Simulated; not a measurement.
Relaxation of CH₉NSSi (13 atoms, charge 0, multiplicity 1), to a largest force component of 0.03 eV/Å in at most 50 steps.

These are results of an electronic-structure code, RKS B3LYP-D4/def2-SVP, not measurements.

```xyz
13
Properties=species:S:1:pos:R:3:forces:R:3
Si -0.374 0.354 -0.554 -0.17 0.30 -0.43
C 0.135 -1.210 0.366 0.05 -0.47 0.03
H -1.583 0.942 0.087 0.01 -0.01 0.00
H 0.769 1.314 -0.577 -0.02 -0.02 0.00
N -0.796 0.087 -2.220 -0.03 -0.01 -0.13
H 0.789 0.176 2.182 0.02 0.22 0.19
S 0.539 1.438 2.607 0.08 -0.06 0.14
H -0.059 -2.076 -0.291 0.02 0.00 0.01
H 1.208 -1.237 0.619 -0.02 -0.01 -0.01
H -0.446 -1.377 1.286 0.00 0.02 0.03
H -0.098 -0.037 -2.949 -0.05 0.00 0.10
H -1.693 -0.300 -2.500 0.10 0.03 0.07
H 1.610 1.927 1.944 0.00 0.01 0.01
```

Where does it end, and by what steps?

The run converged. The force dipped under the threshold on the way, but the program's further checks kept it going. After 44 steps the energy has fallen by 0.184 eV; H13 moved furthest, 1.78 Å.

```
step  energy less start (eV)  largest force component (eV/Å)  accepted
   0                  0.0000                           0.475       yes
   2                 -0.0795                           0.163       yes
   4                 -0.0989                           0.201       yes
   6                 -0.1244                           0.252       yes
   8                 -0.1353                           0.187       yes
  10                 -0.1489                           0.368       yes
  12                 -0.1673                           0.083       yes
  14                 -0.1699                           0.066       yes
  16                 -0.1721                           0.097       yes
  18                 -0.1681                           0.416        no
  20                 -0.1744                           0.109       yes
  22                 -0.1759                           0.068       yes
  24                 -0.1768                           0.067       yes
  26                 -0.1730                           0.437        no
  28                 -0.1784                           0.083       yes
  30                 -0.1792                           0.025       yes
  32                 -0.1802                           0.147       yes
  34                 -0.1817                           0.036       yes
  36                 -0.1796                           0.139        no
  38                 -0.1825                           0.137       yes
  40                 -0.1834                           0.004       yes
  42                 -0.1839                           0.044       yes
  44                 -0.1841                           0.014       yes
```

```xyz
13
Properties=species:S:1:pos:R:3
Si -0.187 0.232 -0.615
C -0.054 -1.460 0.205
H -1.260 1.015 0.071
H 1.120 0.941 -0.459
N -0.565 0.255 -2.313
H 1.767 1.452 2.213
S 0.761 1.207 3.082
H -1.001 -2.019 0.122
H 0.740 -2.068 -0.259
H 0.182 -1.338 1.275
H 0.131 -0.048 -2.988
H -1.495 -0.007 -2.626
H -0.138 1.839 2.293
```

Whether the end is a true minimum wasn't checked by a vibrational analysis.

Run time: 73 s on 2 threads of Intel(R) Xeon(R) 6975P-C (Granite Rapids), on a shared host, peak memory 0.25 GiB.
